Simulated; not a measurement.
Si I, configuration [Ne] 3s1.5 3p2.5 (fractional occupations, a model configuration). Method: scalar-relativistic Kohn-Sham, PBEsol, spin-polarised, spherical densities, point nucleus; open shells are filled with parallel spins first; computed with a radial shooting solver on a logarithmic mesh with Libxc functionals.

Radial electron density D(r) = 4 pi r^2 rho(r):

```
   r/bohr * D(r) (the largest magnitude, 15.8, reaches the edge; | marks zero)
 0.004617 |*
 0.005916 | *
 0.007642 |   *
 0.009872 |     *
  0.01265 |        *
  0.01634 |            *
  0.02111 |                  *
  0.02705 |                          *
  0.03494 |                                   *
  0.04514 |                                            *
  0.05831 |                                                   *
  0.07472 |                                                      *
  0.09652 |                                                   *
   0.1247 |                                           *
   0.1598 |                                   *
   0.2064 |                                 *
   0.2666 |                                       *
   0.3416 |                                              *
   0.4413 |                                                *
     0.57 |                                       *
   0.7305 |                       *
   0.9436 |          *
    1.219 |     *
    1.562 |     *
    2.018 |     *
    2.606 |    *
     3.34 |  *
    4.314 |*
    5.573 *
    7.142 *
    9.225 *
```

D(r) has 3 maxima, at r = 0.0747, 0.404, 1.89 bohr, and minima at 0.195, 1.36 bohr, inside which lie 2.20, 10.35 electrons.

The calculation behind this took 0.12 s (wall time) on one thread (processor not recorded).
